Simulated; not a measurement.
A set of 12 reactions (ligand exchange), with CCSD(T)/CBS values in kJ/mol:

```tsv
reaction	ΔE
`F[SiH]([SiH3])[SiH2]Cl` + `CCS` → `CCS[SiH3]` + `F[SiH2][SiH2]Cl`	-54.7
`CO[SiH2]BO` + `CCO` → `CCOBO` + `CO[SiH3]`	-159.3
`F[SiH2][AlH][GeH3]` + `OCF` → `FCO[SiH2]F` + `[AlH2][GeH3]`	-108.7
`C[CH]([AlH2])CN` + HBr → `[AlH2][Br]` + `CCCN`	-194.2
`[NH2][GeH2][CH2]F` + `[NH2][GeH2][OH]` → `[NH2][GeH2][O][GeH2][NH2]` + `CF`	-90.5
`C[SiH2][Si](F)(F)F` + `CBN` → `CBN[SiH2]C` + `F[SiH](F)F`	-54.3
`C[CH](O)[SnH3]` + `[AlH2][SH]` → `[AlH2][S][SnH3]` + `CCO`	-104.4
`[F][Ge]([Cl])([Cl])[Cl]` + HBr → `[Cl][Ge]([Cl])([Cl])[Br]` + H–F	-20.8
`[CH3][Sb]([OH])[GaH2]` + `C=N` → `C=[N][GaH2]` + `[CH3][SbH][OH]`	20.0
`O[AsH][SiH3]` + `[BH2][AlH][OH]` → `[BH2][AlH][O][SiH3]` + `O[AsH2]`	-84.0
`C#CN[SiH3]` + `[SiH3]SS` → `[SiH3]SS[SiH3]` + `C#CN`	-11.0
`O[CH2][SnH2][SH]` + H–F → `[F][SnH2][SH]` + CH₃OH	-78.3
```

Program: an electronic-structure code. Geometries: PBE0-D4/def2-TZVP. ΔE: electronic, gas phase. CCSD(T)/CBS adds triple-zeta CCSD(T) − MP2 to the extrapolated MP2 energy (def2 sets, frozen cores). This one scheme is used for every species. Functionals use def2-TZVPP. B3LYP here is the variant with VWN-RPA as its local correlation; programs differ in this. Elements past krypton have def2 core potentials. For As, Br, Ga, Ge, Sb, Sn outer-core shells are correlated without core-valence functions, which leaves a few kJ/mol of doubt a bond. Scalar relativity is left out up to krypton. Each species was taken in one conformer, which may not be the lowest.

Give the mean, mean absolute and largest difference (level minus CCSD(T)/CBS, kJ/mol) for: PBE-D4, r2SCAN-D4, PBE0-D4, B3LYP-D4, ωB97X-V, ωB97M-V, r2SCAN, PBE0, B3LYP, CCSD/def2-TZVPP, MP2/def2-QZVPP, HF/CBS(def2), MP2/CBS(def2), CCSD/CBS(def2). (An estimate is asked.)

The calculation gave: 
```tsv
level	mean	mean absolute	largest
PBE-D4	10.3	11.8	27.1
r2SCAN-D4	0.9	4.7	10.4
PBE0-D4	5.8	7.6	18.5
B3LYP-D4	0.9	3.3	-9.4
ωB97X-V	0.9	4.1	-13.5
ωB97M-V	-0.2	3.0	7.8
r2SCAN	0.9	5.3	-11.5
PBE0	5.8	7.8	20.6
B3LYP	0.9	7.0	-20.2
CCSD/def2-TZVPP	-0.6	4.1	9.1
MP2/def2-QZVPP	-4.2	4.9	-9.9
HF/CBS(def2)	-14.3	20.8	-43.8
MP2/CBS(def2)	-4.2	5.0	-9.9
CCSD/CBS(def2)	-1.2	2.2	-4.9
```

The largest T1 diagnostic in the set is 0.017, for `C=[N][GaH2]` (customary mark 0.02).

CCSD(T)/CBS is a level of theory with its own doubt, and the functionals carry their triple-zeta basis error, so these figures describe this set and don't rank the functionals.

Wall-clock times of runs on species here (2 to 15 atoms): PBE-D4/def2-TZVPP single point (45 runs), 0.2 to 15 s each on 2 to 4 threads, plus one NVIDIA H100 GPU for one of the runs; B97M-V/def2-TZVPP single point (35 runs), 0.45 to 17 s each on 2 to 4 threads; MP2/def2-QZVPP single point (34 runs), 4.3 to 37 s each on 2 to 4 threads, plus one NVIDIA H100 GPU for one of the runs; PBE0-D4/def2-TZVP vibrational analysis (35 runs), 1.2 s to 6.6 min each on 2 to 4 threads. They ran on various AMD EPYC, Arm Neoverse and Intel Xeon processors (where recorded). Some hosts and some GPUs were shared, and the program was a development build.
